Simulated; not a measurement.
Program: an electronic-structure code.

Input:

```yaml
accuracy: low
crystal:
  lattice:
    - [0.0, 5.43, 5.43]
    - [5.43, 0.0, 5.43]
    - [5.43, 5.43, 0.0]
  atoms:
    - { symbol: Si, position: [0.02230627, -0.00236623, 0.01239266] }
    - { symbol: Si, position: [0.16571346, 0.13304866, 0.09678216] }
    - { symbol: Si, position: [0.00713305, 0.02395664, 0.48074833] }
    - { symbol: Si, position: [0.10734916, 0.13096377, 0.63860911] }
    - { symbol: Si, position: [0.02312309, 0.51443517, -0.02201985] }
    - { symbol: Si, position: [0.12355734, 0.60509426, 0.15729055] }
    - { symbol: Si, position: [-0.01479222, 0.49437261, 0.53052035] }
    - { symbol: Si, position: [0.13291515, 0.65630736, 0.59450417] }
    - { symbol: Si, position: [0.53336513, -0.01153529, 2.581e-05] }
    - { symbol: Si, position: [0.63650252, 0.12162113, 0.16431848] }
    - { symbol: Si, position: [0.4892416, 0.04508843, 0.50850073] }
    - { symbol: Si, position: [0.64927906, 0.14228335, 0.62799828] }
    - { symbol: Si, position: [0.49676129, 0.47946721, 0.01986945] }
    - { symbol: Si, position: [0.65846385, 0.61024169, 0.10183606] }
    - { symbol: Si, position: [0.5226558, 0.51841958, 0.47968492] }
    - { symbol: Si, position: [0.6111642, 0.63344166, 0.65354357] }
    - { symbol: Cu, position: [0.73148154, 0.76943553, 0.28956242] }
total_charge: 1
basis:
  ecutwfc: 420.0
kpoints:
  mp_grid: { grid: [2, 2, 2] }
hamiltonian:
  xc: pbesol
  pseudopotentials: { kind: paw, paw: { folder: soft_1 } }
scf:
  occupations: { method: fermi_dirac, width: 0.05 }
  lower_state_search: "off"
  max_iter: 80
md:
  timestep: 3.0
  n_steps: 25
  ensemble: nvt_langevin
  temperature: 30000.0
  initial_velocities: maxwell_boltzmann
  seed: 647932
  friction: 0.005
```

Run as:

```bash
$ dft run input.yaml --threads 1 --pin off --max-ram 3072MiB --backend cpu --events-out ev --progress --plain --runs-dir out
```

Problem. Is this a sound run?

Solution. The starting temperature is far beyond what bonds survive. The program accepted the input, but its numbers aren't properties of this system. The run went to its last step.

```
md step     0: t =     0.00 fs  T = 28235.3 K  F+E_penalty+E_count = -16536.13464328 eV  E_kin = 62.044799 eV  (11 SCF iters)
md step     1: t =     3.00 fs  T = 28570.1 K  F+E_penalty+E_count = -16534.16752044 eV  E_kin = 62.780547 eV  (10 SCF iters)
md step     2: t =     6.00 fs  T = 26944.7 K  F+E_penalty+E_count = -16528.83384201 eV  E_kin = 59.208910 eV  (10 SCF iters)
md step     3: t =     9.00 fs  T = 22590.5 K  F+E_penalty+E_count = -16521.38009730 eV  E_kin = 49.640851 eV  (10 SCF iters)
md step     4: t =    12.00 fs  T = 20768.8 K  F+E_penalty+E_count = -16516.91085024 eV  E_kin = 45.637704 eV  (11 SCF iters)
md step     5: t =    15.00 fs  T = 22255.9 K  F+E_penalty+E_count = -16517.47601472 eV  E_kin = 48.905548 eV  (11 SCF iters)
md step     6: t =    18.00 fs  T = 24029.6 K  F+E_penalty+E_count = -16518.99441093 eV  E_kin = 52.803129 eV  (11 SCF iters)
md step     7: t =    21.00 fs  T = 23624.6 K  F+E_penalty+E_count = -16518.58023504 eV  E_kin = 51.913131 eV  (10 SCF iters)
md step     8: t =    24.00 fs  T = 23666.4 K  F+E_penalty+E_count = -16517.61913922 eV  E_kin = 52.005113 eV  (10 SCF iters)
md step     9: t =    27.00 fs  T = 24580.0 K  F+E_penalty+E_count = -16517.92924505 eV  E_kin = 54.012671 eV  (11 SCF iters)
md step    10: t =    30.00 fs  T = 23598.2 K  F+E_penalty+E_count = -16519.09585978 eV  E_kin = 51.855101 eV  (10 SCF iters)
md step    11: t =    33.00 fs  T = 25333.6 K  F+E_penalty+E_count = -16518.39812311 eV  E_kin = 55.668553 eV  (10 SCF iters)
md step    12: t =    36.00 fs  T = 23880.7 K  F+E_penalty+E_count = -16515.66103774 eV  E_kin = 52.476000 eV  (10 SCF iters)
md step    13: t =    39.00 fs  T = 24954.6 K  F+E_penalty+E_count = -16515.27085797 eV  E_kin = 54.835800 eV  (10 SCF iters)
md step    14: t =    42.00 fs  T = 25581.8 K  F+E_penalty+E_count = -16516.25450120 eV  E_kin = 56.213890 eV  (11 SCF iters)
md step    15: t =    45.00 fs  T = 22118.9 K  F+E_penalty+E_count = -16516.01419066 eV  E_kin = 48.604586 eV  (11 SCF iters)
md step    16: t =    48.00 fs  T = 22535.6 K  F+E_penalty+E_count = -16516.55975903 eV  E_kin = 49.520083 eV  (10 SCF iters)
md step    17: t =    51.00 fs  T = 20417.2 K  F+E_penalty+E_count = -16516.64329257 eV  E_kin = 44.865066 eV  (10 SCF iters)
md step    18: t =    54.00 fs  T = 20194.8 K  F+E_penalty+E_count = -16515.95790723 eV  E_kin = 44.376529 eV  (10 SCF iters)
md step    19: t =    57.00 fs  T = 19287.7 K  F+E_penalty+E_count = -16516.14313988 eV  E_kin = 42.383249 eV  (10 SCF iters)
md step    20: t =    60.00 fs  T = 19144.6 K  F+E_penalty+E_count = -16516.15798791 eV  E_kin = 42.068653 eV  (11 SCF iters)
md step    21: t =    63.00 fs  T = 17463.5 K  F+E_penalty+E_count = -16515.67493408 eV  E_kin = 38.374717 eV  (10 SCF iters)
md step    22: t =    66.00 fs  T = 17799.4 K  F+E_penalty+E_count = -16515.55685846 eV  E_kin = 39.112704 eV  (11 SCF iters)
md step    23: t =    69.00 fs  T = 19233.8 K  F+E_penalty+E_count = -16517.13467565 eV  E_kin = 42.264742 eV  (11 SCF iters)
md step    24: t =    72.00 fs  T = 20226.3 K  F+E_penalty+E_count = -16519.76424551 eV  E_kin = 44.445753 eV  (11 SCF iters)
md step    25: t =    75.00 fs  T = 21481.1 K  F+E_penalty+E_count = -16521.14374404 eV  E_kin = 47.203019 eV  (11 SCF iters)
```

Time and hardware: the PBEsol dynamics run behind this (17 atoms in its input) needed 3.5 min (wall time) on one thread of Arm Neoverse V2, with a peak memory of 0.65 GiB. The host was shared, so the time is rough. The program was a development build.
